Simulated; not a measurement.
C3H9BO can be A, `CCB(C)O`, or B, `CC(C)BO`.

Program: an electronic-structure code. Geometries: PBE0-D4/def2-TZVP. ΔE: electronic, gas phase. CCSD(T)/CBS adds triple-zeta CCSD(T) − MP2 to the extrapolated MP2 energy (def2 sets, frozen cores). DFT in def2-TZVPP. One conformer a species, not always the lowest.

A:

```xyz
14

C    -0.454    1.180   -1.487
C     0.111   -0.083   -0.851
B    -0.015   -0.205    0.720
C     0.621   -1.399    1.514
O    -0.670    0.743    1.446
H    -1.527    1.286   -1.293
H    -0.332    1.186   -2.573
H     0.042    2.080   -1.108
H    -0.369   -0.971   -1.285
H     1.170   -0.201   -1.116
H     0.199   -1.512    2.515
H     1.696   -1.215    1.635
H     0.536   -2.350    0.981
H    -1.009    1.460    0.902
```

B:

```xyz
14

C     0.848   -0.494   -1.140
C    -0.231    0.064   -0.209
C    -0.879   -1.067    0.593
B     0.399    1.123    0.769
O     0.023    2.422    0.822
H     1.297    0.285   -1.762
H     0.432   -1.255   -1.808
H     1.652   -0.963   -0.566
H    -1.009    0.535   -0.828
H    -1.297   -1.829   -0.072
H    -1.688   -0.707    1.234
H    -0.143   -1.559    1.236
H     1.271    0.809    1.535
H    -0.676    2.635    0.196
```

Which is lower in electronic energy at CCSD(T)/CBS, and by how much? (Estimate.)

The calculation gave: A, by 55.2 kJ/mol.

Give E(B) − E(A) in kJ/mol with CCSD(T)/def2-TZVPP, BLYP-D4, HF/def2-TZVPP, ωB97M-V, CCSD/def2-TZVPP, MP2/def2-TZVPP, r2SCAN-D4. (An estimate is asked.)

The program gave: CCSD(T)/def2-TZVPP 54.1, BLYP-D4 56.1, HF/def2-TZVPP 53.9, ωB97M-V 58.1, CCSD/def2-TZVPP 54.6, MP2/def2-TZVPP 53.6, r2SCAN-D4 61.7. None reverses the order clearly.

Does the order hold for the free energy at 298.15 K (harmonic terms from PBE0-D4)? (An estimate is asked.)

The program gave: Yes: G(B) − G(A) = +56.9 kJ/mol, for one conformer each. Modes under 60 cm⁻¹, often nearly free rotors, make the harmonic entropy too high.

Largest T1 diagnostic: 0.011.

At CCSD(T), def2-SVP lies −6.3 kJ/mol from the extrapolated value and def2-TZVPP −1.0 kJ/mol. Leaving LDA and LC-ωPBE aside and taking each functional with its dispersion term where it has one, the values, not all of them listed here, spread over 8.2 kJ/mol, from ωB97X-V to B97M-V.

Wall-clock times of runs on species here (14 atoms): BLYP-D4/def2-TZVPP single point (2 runs), 2.4 to 2.5 s each; PBE0-D4/def2-TZVPP single point (2 runs), 3 to 3.2 s each; CCSD(T)/def2-SVP single point (2 runs), 8 s each; B97M-V/def2-TZVPP single point (2 runs), 9.5 to 10 s each; PBE0-D4/def2-TZVP relaxation (2 runs), 35 to 48 s each; CCSD(T)/def2-TZVPP single point (2 runs), 4.1 to 4.3 min each. They ran on 4 threads of Arm Neoverse V1 or Arm Neoverse V2. The hosts were shared, and the program was a development build.
